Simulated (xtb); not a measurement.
C4H16Ga2N2, singlet, geometry from GFN2-xTB (such geometries of metal compounds can be far from the true shape).

xtb was given this input:
```
$ xtb mol.xyz --gfn 0 --json

# file mol.xyz
24

Ga     1.48602766    -0.02870464     0.00277676
Ga    -1.48602811     0.02870452    -0.00252355
N      0.02735221     1.41668289     0.00722239
H      0.04076898     2.03652069    -0.80235586
H      0.03768029     2.02679436     0.82422060
C      2.29678491    -0.04527347     1.85729481
H      2.90717867    -0.93629458     2.02914745
H      1.50838124    -0.03041697     2.61620418
H      2.94112821     0.82134301     2.03000868
C      2.28608292    -0.04324711    -1.85631290
H      2.89525504    -0.93410565    -2.03310112
H      2.92920581     0.82359563    -2.03223986
H      1.49282297    -0.02755555    -2.61019969
N     -0.02737561    -1.41668884     0.00583406
H     -0.03788947    -2.03578903    -0.80435127
H     -0.04063103    -2.02754412     0.82223400
C     -2.30342741     0.04358567     1.84909087
H     -2.94838423    -0.82318670     2.01870474
H     -2.91443469     0.93445089     2.01956597
H     -1.51774898     0.02803671     2.61080744
C     -2.27941464     0.04494146    -1.86445493
H     -2.92190140    -0.82173964    -2.04347534
H     -1.48345757     0.02993521    -2.61550753
H     -2.88795063     0.93596164    -2.04261408
```

Question: Predict the total energy from xtb 6.7.1 with GFN0-xTB.

Answer: -25.6250 Eh

Question: Give the partial charges in atom order at the level GFN0-xTB.

Answer: Ga1 0.68, Ga2 0.68, N3 -0.88, H4 0.25, H5 0.25, C6 -0.45, H7 0.10, H8 0.11, H9 0.10, C10 -0.45, H11 0.10, H12 0.10, H13 0.11, N14 -0.88, H15 0.25, H16 0.25, C17 -0.45, H18 0.10, H19 0.10, H20 0.11, C21 -0.45, H22 0.10, H23 0.11, H24 0.10

Question: What is the computed HOMO-LUMO gap (GFN0-xTB)?

Answer: 5.17 eV
